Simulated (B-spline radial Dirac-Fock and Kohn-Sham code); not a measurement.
**Ionisation of each subshell: Sg⁶²⁺**

System: seaborgium as Sg⁶²⁺, configuration [Kr] 4d8 (predicted ground configuration); nuclear rms radius 5.9666 fm (A = 269).

The run's input, task.json:

```json
{"items": [{
  "Z": 106,
  "q": 62,
  "cfg": [[1, 0, 2], [2, 0, 2], [2, 1, 6], [3, 0, 2], [3, 1, 6], [3, 2, 10], [4, 0, 2], [4, 1, 6], [4, 2, 8]],
  "A": 269,
  "rrms": 5.9666,
  "do": ["binding"]
}]}
```

Command: `python xray_run.py task.json out`

These are calculated numbers from an atomic code on a B-spline grid; the model is Dirac-Fock ΔSCF + Breit + QED. No correlation. Energies are counted from the vacuum level. Subshells whose hole state is unreliable or did not converge are left out.

All terms are in eV, carry their sign (relaxation lowers the binding energy) and add up to the binding energy; ⟨r⟩ is the mean radius of the orbital in the initial state.

```
subshell  −ε (Koopmans)  relaxation    Breit  self-energy  vacuum polarisation  binding energy  ⟨r⟩ (bohr)
      1s       169645.7      -82.26  -801.62      -627.20               197.74        168332.3       0.011
      2s        36626.1      -34.36  -110.40      -114.58                35.93         36402.7       0.045
   2p1/2        35609.5      -41.35  -182.02       -20.16                 7.26         35373.2       0.035
   2p3/2        27628.6      -31.86   -85.35       -10.63                -0.94         27499.8       0.048
      3s        12274.2      -10.08   -24.98       -27.31                 8.79         12220.7       0.117
   3p1/2        11811.0      -11.54   -40.34        -5.63                 2.00         11755.4       0.108
   3p3/2         9848.4       -8.53   -18.44        -3.21                -0.29          9817.9       0.129
      4s         5579.4       -1.77    -8.12        -8.82                 2.85          5563.6       0.238
   4p1/2         5360.5       -1.99   -12.74        -1.79                 0.67          5344.7       0.233
   4p3/2         4716.7       -1.44    -5.64        -1.07                -0.10          4708.5       0.264
      4d         4323.1       -1.57    -4.06         0.23                -0.10          4317.6       0.260
```

For the deepest level, K (1s), the Breit terms make up -0.476 % of the binding energy, QED -0.255 % and orbital relaxation -0.049 %.

Spin-orbit splittings: 2p 7873.4 eV, 3p 1937.5 eV, 4p 636.2 eV.

Going to the tabulated ground configuration of the next ion removes an electron from N4,5 (4d), computed at 4317.6 eV. NIST lists 4267 ± 15 eV as the ionisation energy of this species (theoretical), -50.56 eV from the computed value. Where a p, d or f shell is open in either ion the computed value averages over both j values and all terms, while the table refers to the lowest levels; that difference holds spin-orbit splitting (largest in heavy or highly charged ions), term energies where several electrons share open shells, and correlation, and it can reach 10 % or more.
